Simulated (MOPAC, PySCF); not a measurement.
[Hf(Cl)3(OCH3)], neutral singlet in the gas phase. 

Cartesian coordinates (Å):
```xyz
9

Hf    -0.0266    -0.2310    -0.2366
Cl    -1.1232     1.7847     0.3131
Cl     2.2978     0.1121    -0.4556
Cl    -0.9234    -1.1538    -2.2137
O     -0.3113    -1.4675     1.1698
C     -0.5131    -2.4101     2.1925
H     -1.2098    -2.0027     2.9561
H      0.4532    -2.6545     2.6836
H     -0.9475    -3.3429     1.7731
```
Charge 0, multiplicity 1.

All levels are single points at this geometry (BP86-D3(BJ)/def2-SVP); Pople sets use spherical d functions. Orbital energies aren't observables, and empty levels follow the basis.

| level | HOMO (eV) | LUMO (eV) | gap (eV) | dipole (D) | vertical IE, Delta-SCF (eV) |
|---|---|---|---|---|---|
| PBE-D3(BJ)/def2-TZVP in PySCF | -7.65 | -2.25 | 5.40 | 3.22 | – |
| TPSSh-D3(BJ)/def2-TZVP in PySCF | -8.35 | -1.84 | 6.51 | 3.28 | – |
| B3LYP/6-311+G** (LANL2DZ on Hf) in PySCF | -8.98 | -2.15 | 6.83 | 3.50 | – |
| B3LYP/LANL2DZ in PySCF | -9.06 | -2.20 | 6.85 | 4.29 | – |
| SVWN5/6-31G* (LANL2DZ on Hf) in PySCF | -7.84 | -2.73 | 5.12 | 3.96 | – |
| PM7 in MOPAC | -11.43 | -1.87 | 9.56 | 4.27 | – |
